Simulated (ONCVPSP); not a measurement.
Configuration tests for Pt (ONCV)

```
Element                 : platinum
Generator               : ONCVPSP 4.0.1
Type                    : optimised norm-conserving Vanderbilt (ONCV)
Functional              : PBEsol
Relativity              : scalar-relativistic
Frozen core             : [Kr] 4d10 4f14
Valence charge          : 18
Reference configuration : 5s2 5p6 5d9.5 6s0.5
Partial waves           : 5s+6s: rc 1.55 bohr, ncon 4, nbas 8, qcut 9.3 1/bohr, 2 projectors; 5p: rc 1.05 bohr, ncon 3, nbas 6, qcut 7.8 1/bohr, 2 projectors, debl 4 Ha; 5d: rc 1.70 bohr, ncon 4, nbas 9, qcut 6.7 1/bohr, 2 projectors, debl 1.6 Ha
Local potential         : polynomial inside 0.75 bohr (lpopt 5, dvloc0 2 Ha)
Core correction         : Teter function, fcfact 4, rcfact 1.3
```

Energies are relative to the spin-unpolarised reference configuration 5s2 5p6 5d9.5 6s0.5; without spin polarisation the order of configurations can differ from experiment. Not all tests gave a result: 1 of 4 tests not solved or not reliable.

| valence configuration | charge | ΔE all-electron (eV) | error AE − PS (meV) |
| --- | --- | --- | --- |
| 5s2 5p6 5d9 6s1 | 0 | 0.118 | +1.4 |
| 5s2 5p6 5d9 6s0 | +1 | 9.343 | -1.6 |
| 5s2 5p6 5d8 6s0 | +2 | 29.340 | -4.7 |

Note: ghosts flagged at negative energy: s at -345.1 eV; GHOST(+) flagged for p at 174.2 eV. A true bound ghost makes a file unfit for plane-wave use.

Run time: the ONCVPSP run behind this took 5.1 s on one thread (processor not recorded).
